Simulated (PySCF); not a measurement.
## [Y(CN)4]− at several levels of theory

Computed with PySCF 2.14.0 (density fitting, no spin-orbit coupling) at the geometry relaxed with PBE0:

```xyz
9
[Y(CN)4]− (singlet)
Y     0.0000    0.0000    0.0000
C     1.3763    1.3763    1.3763
N     2.0501    2.0501    2.0501
C    -1.3763   -1.3763    1.3763
N    -2.0501   -2.0501    2.0501
C     1.3763   -1.3763   -1.3763
N     2.0501   -2.0501   -2.0501
C    -1.3763    1.3763   -1.3763
N    -2.0501    2.0501   -2.0501
```

```tsv
level	basis	state	HOMO (eV)	gap (eV)	charge on Y1 (e)	dipole about the centre of mass (D)	largest force component (eV/Å)
PBE0	Y def2-SVP with ECP28, C def2-SVP, N def2-SVP	singlet	-6.10	7.27	1.20	0.00	0.00
PBE0	Y def2-TZVP with ECP28, C def2-TZVP, N def2-TZVP	singlet	-6.29	7.21	1.15	0.00	0.54
```

Charges are Mulliken's, which hang on the basis. The relaxation used the grid (50, 194), these runs (75, 302) or, all-electron (x2c bases, spin-free X2C Hamiltonian), (99, 590).

**Question.** A further run in the first row's basis gives HOMO (eV) -7.46, gap (eV) 9.75, charge on Y1 (e) 1.13, dipole about the centre of mass (D) 0.00, largest force component (eV/Å) 0.36. Which level was it?
A. CAM-B3LYP
B. PBE

**Answer.** A. The others give HOMO -4.31 eV (PBE).

In the first row's basis the gap widens with exact exchange: 4.7 eV for PBE (none); 7.3 eV for PBE0 (a fixed share); 9.7 eV for CAM-B3LYP (rising or full at long range).

Cost: 4 timed runs behind this (inputs of 9 atoms) needed 14 to 46 s of wall time each, on 4 threads of AMD EPYC (Zen 3). The hosts were shared with other jobs.
